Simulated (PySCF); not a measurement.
Job file and geometry (Å, from GFN2-xTB) of an NMR shielding run on `O1CC=[C](N=C)[GeH2][C]1=O`, C5H7GeNO2, PySCF 2.14.0, density-fitted response routines, GIAO PBE0/pcSseg-1 NMR shielding, non-relativistic, gas phase; density fitting, a coarse starting grid and PySCF grid level 2 are the driver's defaults:

```
$ OMP_NUM_THREADS=1 python probes_run.py task.json out

{"job": {"kind": "nmr", "xc": "PBE0", "basis": "pcSseg-1"}, "charge": 0, "multiplicity": 1}
C      2.888729    -0.543463    -0.635113
N      1.672794    -0.830433    -0.754986
C      0.628522    -0.185194    -0.166649
C      0.202538     1.050657    -0.455616
C     -1.089535     1.548407     0.125879
O     -2.247950     0.808746    -0.275764
C     -2.332630    -0.477915     0.038121
O     -3.310306    -1.120235    -0.228624
Ge    -0.666233    -1.306020     0.813685
H      3.610774    -1.147050    -1.165810
H      3.268902     0.266943    -0.010681
H      0.732332     1.693092    -1.144498
H     -1.297541     2.567951    -0.201372
H     -1.036482     1.539202     1.225413
H     -0.507210    -1.090534     2.300854
H     -0.524304    -2.765211     0.523751
```

Question: Write the output of this run.

Answer: 
```
coarse grid: 66104 points
cycle   1  E = -2475.7069313166  dE =  9.860e-01  |g| = 1.233e+00  |ddm| = 3.958e+00
cycle   2  E = -2475.1519935623  dE =  5.549e-01  |g| = 2.063e+00  |ddm| = 2.163e+00
cycle   3  E = -2475.8687765407  dE = -7.168e-01  |g| = 4.542e-01  |ddm| = 1.754e+00
cycle   4  E = -2475.9022438479  dE = -3.347e-02  |g| = 1.529e-01  |ddm| = 3.447e-01
cycle   5  E = -2475.9057766722  dE = -3.533e-03  |g| = 5.413e-02  |ddm| = 1.292e-01
cycle   6  E = -2475.9062768671  dE = -5.002e-04  |g| = 1.114e-02  |ddm| = 4.002e-02
cycle   7  E = -2475.9062951714  dE = -1.830e-05  |g| = 3.454e-03  |ddm| = 1.012e-02
cycle   8  E = -2475.9062973011  dE = -2.130e-06  |g| = 1.600e-03  |ddm| = 3.302e-03
final grid: 140096 points
cycle   9  E = -2475.9063463529  dE =  1.937e-06  |g| = 3.375e-03  |ddm| = 4.283e-03
cycle  10  E = -2475.9063370255  dE =  9.327e-06  |g| = 7.260e-03  |ddm| = 8.035e-03
cycle  11  E = -2475.9063489210  dE = -1.190e-05  |g| = 2.680e-04  |ddm| = 5.474e-03
cycle  12  E = -2475.9063489328  dE = -1.179e-08  |g| = 4.464e-05  |ddm| = 2.173e-04
cycle  13  E = -2475.9063489332  dE = -3.706e-10  |g| = 1.146e-05  |ddm| = 3.695e-05
converged SCF energy = -2475.9063489332

GIAO shielding tensors (ppm)
atom      isotropic    diamagn.    paramagn.     s11        s22        s33       span
  0 C       39.933     254.540    -214.607    -37.360     27.012    130.146    167.506
  1 N     -146.425     331.029    -477.454   -459.894   -174.137    194.756    654.650
  2 C       16.533     260.281    -243.748    -80.669     16.643    113.624    194.293
  3 C       75.574     255.662    -180.088      2.421     71.603    152.699    150.279
  4 C      120.625     247.820    -127.195     91.387    110.702    159.785     68.398
  5 O       96.457     396.592    -300.134   -149.547    163.682    275.237    424.784
  6 C        4.716     250.935    -246.218    -87.303     38.558     62.894    150.198
  7 O     -208.316     397.933    -606.249   -636.821   -263.448    275.321    912.141
  8 Ge    1567.137    2755.092   -1187.955   1451.881   1591.409   1658.120    206.239
  9 H       24.764      28.539      -3.775     23.052     24.459     26.781      3.729
 10 H       24.417      31.151      -6.734     21.815     24.311     27.125      5.311
 11 H       26.126      33.228      -7.103     23.307     26.443     28.626      5.319
 12 H       26.908      28.908      -2.001     22.350     26.450     31.922      9.572
 13 H       26.627      30.354      -3.727     23.981     25.450     30.449      6.468
 14 H       26.951      28.613      -1.662     21.189     22.009     37.656     16.467
 15 H       27.363      28.395      -1.032     21.107     22.233     38.748     17.641
```

Relativistic effects, spin–orbit coupling among them, are left out; they matter for Ge and for the light atoms bonded to it.

Size and cost of the density-fitted run: 212 basis functions, 41 s wall time on 1 thread of an Arm Neoverse V2, shared host; peak memory 0.87 GiB.
